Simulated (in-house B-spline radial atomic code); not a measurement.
Configurations of Hs8+, with energies counted from [Rn] 5f14. All numbers are computed (Dirac-Hartree-Fock, average of configuration; Fermi nucleus of rms radius 5.96664 fm) with a radial B-spline atomic code at the basis-set limit, not measured. Energies include first-order Breit, QED and recoil terms.

Occupations are held fixed; configurations that lie above the ionisation limit could autoionise.

| configuration | E - E(ref) (eV) | highest orbital | its <r> (bohr) |
| --- | --- | --- | --- |
| [Xe] 4f14 5d10 5f14 6s2 (6p1/2)1 (6p3/2)4 (9f7/2)1 | 162.34 | 9f7/2 | 8.103 |
| [Xe] 4f14 (5d3/2)4 (5d5/2)5 5f14 6s2 6p6 10s1 | 311.74 | 10s1/2 | 7.057 |
| [Xe] 4f14 (5d3/2)4 (5d5/2)5 5f14 6s2 6p6 (7g9/2)1 | 313.57 | 7g9/2 | 6.181 |
| [Xe] 4f14 (5d3/2)4 (5d5/2)5 5f14 6s2 6p6 (9f7/2)1 | 316.78 | 9f7/2 | 8.08 |
| [Xe] (4f5/2)6 (4f7/2)7 5d10 5f14 6s2 6p6 9s1 | 916.16 | 9s1/2 | 5.045 |
| [Xe] (4f5/2)6 (4f7/2)7 5d10 5f14 6s2 6p6 (10d5/2)1 | 933.02 | 10d5/2 | 8.96 |

Question: Order these further configurations by energy, lowest first.
A. [Rn] (5f5/2)6 (5f7/2)7 (5g9/2)1
B. [Xe] (4f5/2)6 (4f7/2)7 5d10 5f14 6s2 6p6 (8p1/2)1
C. [Rn] (5f5/2)6 (5f7/2)7 (10g9/2)1
D. [Xe] (4f5/2)5 (4f7/2)8 5d10 5f14 6s2 6p6 (7p3/2)1
E. [Xe] 4f14 5d10 5f14 6s2 (6p1/2)1 (6p3/2)4 (8f7/2)1

Answer: A (109.16 eV), C (143.61 eV), E (154.95 eV), B (902.72 eV), D (906.77 eV).

Question: How far above the reference does [Rn] (5f5/2)6 (5f7/2)7 (7p3/2)1 lie?

Answer: 81.355 eV; its least bound orbital is 7p3/2 with <r> = 2.475 bohr.

Question: How far above the reference does [Xe] 4f14 5d10 5f14 6s2 (6p1/2)2 (6p3/2)3 (8d3/2)1 lie?

Answer: 110.09 eV; its least bound orbital is 8d3/2 with <r> = 4.589 bohr.

Cost: 14 timed runs behind this took 2.3 to 2.8 s of wall time each (median 2.5 s), on one thread (processor not recorded).
